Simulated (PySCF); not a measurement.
Isomers of C3H12OSi2, from PySCF 2.14.0, PBE0-D3(BJ)/def2-SVP geometry optimisation, gas phase. One conformer each, no zero-point energy, no frequencies.

Problem. Which is lowest in electronic energy at this level?
A. `[CH3:1][CH2:2][Si@H:3]([CH3:4])[O:5][SiH3:6]` with C1–C2–Si3–C4 175°, C2–Si3–O5–Si6 -77°: A = 2479, B = 1585, C = 1036 MHz, dipole 0.94 D
B. `[CH3:1][CH:2]([CH3:3])[SiH2:4][O:5][SiH3:6]` with C1–C2–Si4–O5 57°: A = 4450, B = 1093, C = 940.0 MHz, dipole 1.00 D
C. `[CH3:1][O:2][CH2:3][CH:4]([SiH3:5])[SiH3:6]` with C1–O2–C3–C4 176°, O2–C3–C4–Si5 -46°: A = 3065, B = 1319, C = 980.4 MHz, dipole 1.75 D
D. `[CH3:1][CH2:2][Si@H:3]([SiH3:4])[O:5][CH3:6]` with C1–C2–Si3–Si4 176°, C2–Si3–O5–C6 -84°: A = 2537, B = 1478, C = 1003 MHz, dipole 1.65 D
E. `[CH3:1][CH2:2][CH2:3][SiH2:4][O:5][SiH3:6]` with C1–C2–C3–Si4 180°, C2–C3–Si4–O5 179°, C3–Si4–O5–Si6 -173°: A = 9824, B = 691.2, C = 664.0 MHz, dipole 0.68 D

Solution. A. That is `CC[Si@H](C)O[SiH3]`, 10.9 kcal/mol below the next.

| SMILES | mapped SMILES | E (Eh) | relative (kcal/mol) | relative (kJ/mol) | dipole (D) |
| --- | --- | --- | --- | --- | --- |
| CC[Si@H](C)O[SiH3] | [CH3:1][CH2:2][Si@H:3]([CH3:4])[O:5][SiH3:6] | -775.05196 | 0.0 | 0.0 | 0.94 |
| CCC[SiH2]O[SiH3] | [CH3:1][CH2:2][CH2:3][SiH2:4][O:5][SiH3:6] | -775.03453 | 10.9 | 45.8 | 0.68 |
| CC(C)[SiH2]O[SiH3] | [CH3:1][CH:2]([CH3:3])[SiH2:4][O:5][SiH3:6] | -775.03321 | 11.8 | 49.2 | 1.00 |
| CC[Si@H]([SiH3])OC | [CH3:1][CH2:2][Si@H:3]([SiH3:4])[O:5][CH3:6] | -774.98394 | 42.7 | 178.6 | 1.65 |
| COCC([SiH3])[SiH3] | [CH3:1][O:2][CH2:3][CH:4]([SiH3:5])[SiH3:6] | -774.93400 | 74.0 | 309.7 | 1.75 |

As drawn, the lowest has an Si–O bond, which the highest lacks.

Time and hardware: 5 timed runs behind this (PBE0-D3(BJ)/def2-SVP geometry optimisation; inputs of 18 atoms) took 78 s to 3.7 min of wall time each (median 96 s), on one thread of AMD EPYC or Arm Neoverse V2 (where recorded). Some hosts were shared with other jobs.
